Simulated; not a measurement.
Results of a calculation; reference values are marked as such.
Species: the lawrencium ion Lr16+. Configuration: [Hg] 5f7 (the NIST ground configuration).

Code: a radial shooting solver on a logarithmic mesh with Libxc functionals. Model: scalar-relativistic Kohn-Sham, BLYP, spin-polarised, spherical densities, finite nucleus; open shells are filled with parallel spins first (spin-orbit coupling, left out, can overturn this in heavy ions); Fermi nuclear charge, rms radius 5.95 fm (estimated from 0.836 A^(1/3) + 0.57 fm).

Energy parts (eV):
part                       energy
total                 -1018085.81
kinetic                1266125.60
electron-nucleus      -2612103.87
Hartree                 343422.45
exchange-correlation    -15529.99

Orbitals (lengths in bohr, moments of r in powers of bohr; <r^-3> diverges for s and p1/2):
| orbital | occ. | eigenvalue (eV) | <r> | <r^-3> | <r^4> |
|---|---|---|---|---|---|
| 1s up | 1 | -154087.8 | 0.01143 | - | 1.044e-07 |
| 1s down | 1 | -154087.8 | 0.01143 | - | 1.044e-07 |
| 2s up | 1 | -30414.48 | 0.04790 | - | 0.00001344 |
| 2s down | 1 | -30414.43 | 0.04790 | - | 0.00001344 |
| 2p up | 3 | -24160.84 | 0.04633 | 78130 | 0.00001403 |
| 2p down | 3 | -24160.78 | 0.04633 | 78130 | 0.00001403 |
| 3s up | 1 | -8188.908 | 0.1241 | - | 0.0004732 |
| 3s down | 1 | -8187.221 | 0.1241 | - | 0.0004731 |
| 3p up | 3 | -6495.649 | 0.1311 | 19830 | 0.0006254 |
| 3p down | 3 | -6493.828 | 0.1311 | 19840 | 0.0006253 |
| 3d up | 5 | -5277.151 | 0.1201 | 1956 | 0.0004926 |
| 3d down | 5 | -5275.696 | 0.1201 | 1957 | 0.0004924 |
| 4s up | 1 | -2453.381 | 0.2656 | - | 0.009033 |
| 4s down | 1 | -2452.329 | 0.2657 | - | 0.009033 |
| 4p up | 3 | -1902.357 | 0.2914 | 5544 | 0.01344 |
| 4p down | 3 | -1901.483 | 0.2914 | 5542 | 0.01343 |
| 4d up | 5 | -1437.822 | 0.3008 | 509.5 | 0.01640 |
| 4d down | 5 | -1436.824 | 0.3007 | 509.4 | 0.01635 |
| 4f up | 7 | -978.1672 | 0.2889 | 118.6 | 0.01596 |
| 4f down | 7 | -976.5662 | 0.2888 | 118.6 | 0.01588 |
| 5s up | 1 | -817.2359 | 0.5317 | - | 0.1379 |
| 5s down | 1 | -812.3769 | 0.5303 | - | 0.1366 |
| 5p up | 3 | -636.2232 | 0.6012 | 1514 | 0.2289 |
| 5p down | 3 | -630.2595 | 0.5998 | 1527 | 0.2272 |
| 5d up | 5 | -470.2687 | 0.6752 | 123.6 | 0.3798 |
| 5d down | 5 | -463.7332 | 0.6742 | 124.5 | 0.3792 |
| 5f up | 7 | -311.1377 | 0.7921 | 21.74 | 0.7826 |
| 5f down | 0 | -304.5341 | 0.7944 | 21.75 | 0.8004 |
| 6s up | 1 | -350.3949 | 1.021 | - | 1.789 |
| 6s down | 1 | -344.9827 | 1.027 | - | 1.833 |

The highest occupied level is 5f up at -311.14 eV. Spin moment in Bohr magnetons: 7. The electron density at the nucleus is 1.783e+07 e/bohr^3 (large components only). For comparison, the ionisation energy in NIST's Atomic Spectra Database is 344 eV (theoretical). In exact Kohn-Sham theory the highest level is minus the ionisation energy, but local and semilocal functionals leave it too shallow, through self-interaction and a potential that decays too fast; potentials with the right tail come closer. Summed over all electrons, <r^2> = 19.00 bohr^2, which gives a Langevin (diamagnetic) susceptibility term of -15 x 10^-6 cm^3/mol. The spin density at the nucleus is -92.4 e/bohr^3 (1s 0.7, 2s -11.4, 3s -74.5, 4s 66.9, 5s -207.2, 6s 133.1). The density falls to 0.001 e/bohr^3 at r = 2.06 bohr.

The calculation behind this took 0.3 s on one thread (processor not recorded).
